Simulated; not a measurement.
Reactions of CH7AlO2Si, SMILES `[CH3][AlH][O][SiH2]O`.

Isolated molecules relaxed with PBE0-D4/def2-TZVP; ΔE leaves out vibrations. CCSD(T)/CBS is the MP2 limit (def2-TZVPP, def2-QZVPP) plus CCSD(T) − MP2 in def2-TZVPP, frozen cores. This one scheme is used for every species. DFT in def2-TZVPP. For Ga, Ge outer-core shells are correlated without core-valence functions, which leaves a few kJ/mol of doubt a bond. Scalar relativity is left out up to krypton. One conformer a species, not always the lowest.

```json
{"reaction": "`[CH3][AlH][O][SiH2]O` + `CBN` → `CB[NH][AlH][CH3]` + `O[SiH2]O`", "PBE-D4 (eV)": "0.84", "MP2/CBS(def2) (eV)": "0.87", "HF/CBS(def2) (eV)": "1.02", "CCSD(T)/CBS(def2) (eV)": "0.88"}
{"reaction": "`[CH3][AlH][O][SiH2]O` + `NBO` → `[CH3][AlH][O]BN` + `O[SiH2]O`", "PBE-D4 (eV)": "0.20", "MP2/CBS(def2) (eV)": "0.21", "HF/CBS(def2) (eV)": "0.24", "CCSD(T)/CBS(def2) (eV)": "0.22"}
{"reaction": "`[CH3][AlH][O][SiH2]O` + `CC[BH][GeH3]` → `CC[BH][AlH][CH3]` + `O[SiH2][O][GeH3]`", "PBE-D4 (eV)": "1.66", "MP2/CBS(def2) (eV)": "1.79", "HF/CBS(def2) (eV)": "1.64", "CCSD(T)/CBS(def2) (eV)": "1.74"}
{"reaction": "`[CH3][AlH][O][SiH2]O` + `N[SiH](O)F` → `O[SiH2]N[SiH](O)F` + `[CH3][AlH][OH]`", "PBE-D4 (eV)": "0.54", "MP2/CBS(def2) (eV)": "0.61", "HF/CBS(def2) (eV)": "0.79", "CCSD(T)/CBS(def2) (eV)": "0.61"}
{"reaction": "`[CH3][AlH][O][SiH2]O` + `CN[SiH3]` → `CN([SiH3])[SiH2]O` + `[CH3][AlH][OH]`", "PBE-D4 (eV)": "0.52", "MP2/CBS(def2) (eV)": "0.58", "HF/CBS(def2) (eV)": "0.90", "CCSD(T)/CBS(def2) (eV)": "0.60"}
{"reaction": "`[CH3][AlH][O][SiH2]O` + `N[SiH](O)Cl` → `O[SiH2]N[SiH](O)Cl` + `[CH3][AlH][OH]`", "PBE-D4 (eV)": "0.56", "MP2/CBS(def2) (eV)": "0.63", "HF/CBS(def2) (eV)": "0.87", "CCSD(T)/CBS(def2) (eV)": "0.64"}
{"reaction": "`[CH3][AlH][O][SiH2]O` + `[NH2][ZnH]` → `O[SiH2][NH][ZnH]` + `[CH3][AlH][OH]`", "PBE-D4 (eV)": "0.42", "MP2/CBS(def2) (eV)": "0.45", "HF/CBS(def2) (eV)": "0.59", "CCSD(T)/CBS(def2) (eV)": "0.44"}
{"reaction": "`[CH3][AlH][O][SiH2]O` + `O[CH2][GaH2]` → `CO[CH2][GaH2]` + `O[SiH2][O][AlH2]`", "PBE-D4 (eV)": "0.85", "MP2/CBS(def2) (eV)": "0.91", "HF/CBS(def2) (eV)": "0.71", "CCSD(T)/CBS(def2) (eV)": "0.86"}
{"reaction": "`[CH3][AlH][O][SiH2]O` + `C[SiH2]O` → `[CH3][AlH][O][SiH2]C` + `O[SiH2]O`", "PBE-D4 (eV)": "-0.02", "MP2/CBS(def2) (eV)": "-0.02", "HF/CBS(def2) (eV)": "0.00", "CCSD(T)/CBS(def2) (eV)": "-0.02"}
{"reaction": "`[CH3][AlH][O][SiH2]O` + `C#COCCS` → `C#CO[CH2][AlH][CH3]` + `O[SiH2]OCS`", "PBE-D4 (eV)": "1.81", "MP2/CBS(def2) (eV)": "2.20", "HF/CBS(def2) (eV)": "2.51", "CCSD(T)/CBS(def2) (eV)": "2.13"}
```

Largest T1 diagnostic: 0.016, for `[NH2][ZnH]`.

Wall times of runs on species here (5 to 15 atoms): PBE-D4/def2-TZVPP single point (26 runs), 0.95 to 15 s each on 2 to 4 threads, plus one NVIDIA H100 GPU for 3 of the runs; CCSD(T)/def2-QZVPP single point (3 runs), 6.5 to 13 s each on one NVIDIA H100 GPU, with 2 threads; PBE0-D4/def2-TZVP relaxation (26 runs), 6 s to 3.1 min each on 2 to 4 threads, plus one NVIDIA H100 GPU for 3 of the runs; PBE0-D4/def2-TZVP vibrational analysis (15 runs), 24 s to 2.8 min each on 2 to 4 threads. They ran on various AMD EPYC, Arm Neoverse and Intel Xeon processors (where recorded). Some hosts and some GPUs were shared with other jobs. The program was a development build.
